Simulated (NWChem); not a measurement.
GaH2SF3; SMILES of its parts S.[F][Ga]([F])[F]

```xyz
7

Ga     0.0502    -0.5150    -0.0672
F      1.0149    -1.2482     1.1856
F     -1.6907    -0.4874     0.1317
F      0.6428    -0.5743    -1.7153
S      0.3512     1.9658     0.1952
H      0.5594     2.0675    -1.1390
H     -0.9884     2.1275     0.0820
```
Atoms are numbered in this order, from 1.

Geometry: optimised at PBE0/def2-SVP.

**Question.** Give the principal values of the shielding tensors (ppm) of Ga1, F2, F3, S5 from LDA (Slater exchange, VWN5)/pcSseg-1, GIAO (NWChem), with their diamagnetic and paramagnetic parts as GIAO splits them.

**Answer.** 
```
atom     σ11     σ22     σ33  isotropic  diamagnetic  paramagnetic
----  ------  ------  ------  ---------  -----------  ------------
Ga1   1295.1  1600.4  1661.1     1518.9       2643.1       -1124.2
F2     257.9   303.1   415.1      325.4        475.4        -150.0
F3     204.0   297.8   408.7      303.5        475.7        -172.1
S5     539.3   656.4   755.7      650.4       1056.4        -405.9
```
